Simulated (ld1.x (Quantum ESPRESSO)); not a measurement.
**Po: one change to a TM potential, before and after**

Po (Z = 84), norm-conserving Troullier–Martins (Kleinman–Bylander form), made with ld1.x (Quantum ESPRESSO) 7.5 (LDA (PZ), scalar-relativistic). Core [Xe] 4f14, reference 5d10 6s2 6p2.5 (charge +1.5). Waves: 6s (bound): rc 1.55 bohr; 6p (bound): rc 1.75 bohr; 5d (bound): rc 1.20 bohr. Local part: all-electron potential smoothed inside 1.20 bohr (lloc = -2). Core correction: Bessel-smoothed model core inside 1.20 bohr.

All-electron outer shells of the reference configuration (LDA (PZ), scalar-relativistic, ld1.x):

```csv
shell,level (eV),outermost node (bohr),outermost maximum (bohr)
5p,-119.66,0.47,0.83
5d,-46.64,0.50,0.99
6s,-29.73,0.95,1.77
6p,-17.26,1.10,2.19
```

Change: all radii but the core radius scaled by about 1.05 (s 1.64, p 1.84, d 1.26 bohr); local potential all-electron potential smoothed inside 1.26 bohr (lloc = -2).

Cutoffs: the cutoffs (Ry, on a coarse ladder) from which the occupation-weighted sum of valence levels, in a spherical-Bessel basis at the reference potential, stays within 10 and 1 mRy of its value at 400 Ry; they do not see the model core or the augmentation charge, which bear on the density cutoff. Errors are all-electron minus pseudo energies relative to the spin-unpolarised reference configuration.

Q: Predict the effect on cutoff, ghosts and configuration errors.

A: The potential gets softer (100 Ry and 140 Ry → 90 Ry and 120 Ry); both files keep a bound ghost (p, s); of the 9 tests that both files solve, the error grows in 5 and shrinks in 1 by more than 15 % and 0.3 meV (median size 28.3 → 33.6 meV). A larger radius leaves more room for a smooth pseudo-wave, so fewer plane waves are needed.

```tsv
quantity	base	changed
cutoff, loose	100 Ry	90 Ry
cutoff, tight	140 Ry	120 Ry
loose cutoff by channel (10 mRy a level)	s 35 Ry, p 35 Ry, d 50 Ry	s 30 Ry, p 30 Ry, d 50 Ry
bound ghosts	s, p	s, p
error for 5d10 6s2 6p4, meV [ΔE -17.04 eV]	-28	-54
error for 5d10 6s2 6p3, meV [ΔE -7.61 eV]	-0.4	-2.1
error for 5d10 6s2 6p2, meV [ΔE 9.67 eV]	-7.8	-8.8
error for 5d10 6s2 6p3.5, meV [ΔE -13.25 eV]	-9.8	-19
error for 5d9 6s2 6p5, meV [ΔE 12.24 eV]	-314	-363
error for 5d10 6s2 6p0, meV [ΔE 70.56 eV]	-33	-34
error for 5d10 6s2 6p1, meV [ΔE 35.55 eV]	-33	-37
error for 5d10 6s2 6p2.5 (spin-polarised), meV [ΔE -0.91 eV]	-1.4	-0.1
error for 5d10 6s2 6p4 (spin-polarised), meV [ΔE -17.48 eV]	-39	-75
```

 A true bound ghost makes a file unfit for plane-wave use even where its test errors are small: the radial tests pick states by their node count and pass the ghost by.

Cost: two timed runs behind this needed 2.5 s of wall time each, on one thread (processor not recorded).
